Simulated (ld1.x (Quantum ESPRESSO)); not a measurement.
## u(r) = r·R(r): atom against pseudo-atom (Np)

Columns: radius, all-electron u(r) and pseudo u(r) of the 6s shell (level -50.18 eV) of neptunium in the configuration [Xe] 4f14 5d10 5f4 6s2 6p6 6d1 7s2 7p0; LDA (PZ), scalar-relativistic, TM scheme, ld1.x (Quantum ESPRESSO) 7.5.

| r (bohr) | all-electron | pseudo |
| --- | --- | --- |
| 0.165 | -0.0396 | -0.0375 |
| 0.330 | -0.1163 | -0.0904 |
| 0.495 | 0.5441 | -0.1786 |
| 0.660 | 0.3450 | -0.3250 |
| 0.825 | -0.2232 | -0.5374 |
| 0.990 | -0.6962 | -0.7769 |
| 1.155 | -0.9491 | -0.9575 |
| 1.320 | -1.0152 | -1.0153 |
| 1.485 | -0.9633 | -0.9633 |
| 1.650 | -0.8515 | -0.8515 |
| 1.815 | -0.7191 | -0.7191 |
| 1.980 | -0.5884 | -0.5884 |
| 2.145 | -0.4707 | -0.4707 |
| 2.310 | -0.3704 | -0.3704 |
| 2.475 | -0.2877 | -0.2877 |
| 2.640 | -0.2214 | -0.2214 |
| 2.805 | -0.1690 | -0.1690 |
| 2.970 | -0.1283 | -0.1283 |
| 3.135 | -0.0968 | -0.0968 |
| 3.300 | -0.0729 | -0.0729 |
| 3.465 | -0.0546 | -0.0546 |
| 3.630 | -0.0408 | -0.0408 |
| 3.795 | -0.0305 | -0.0305 |
| 3.960 | -0.0227 | -0.0227 |
| 4.125 | -0.0168 | -0.0168 |
| 4.290 | -0.0125 | -0.0125 |

Task: How many radial nodes do the two functions have?

Result: The all-electron 6s function has n − l − 1 = 5 (the table is too coarse to show those close to the nucleus); the pseudo-wave has 0, since the states of the same l below it are removed with the core.

Task: At about which radius was the pseudo-wave matched?

Result: 1.45 bohr, where the columns begin to agree (steps of 0.17 bohr).

Task: Is the pseudo-wave norm-conserving?

Result: Yes: the TM scheme keeps the norm inside the radius equal to the all-electron one, which fixes the energy derivative of the logarithmic derivative at the level.

The run behind this took 2.9 s (wall time) on one thread (processor not recorded).
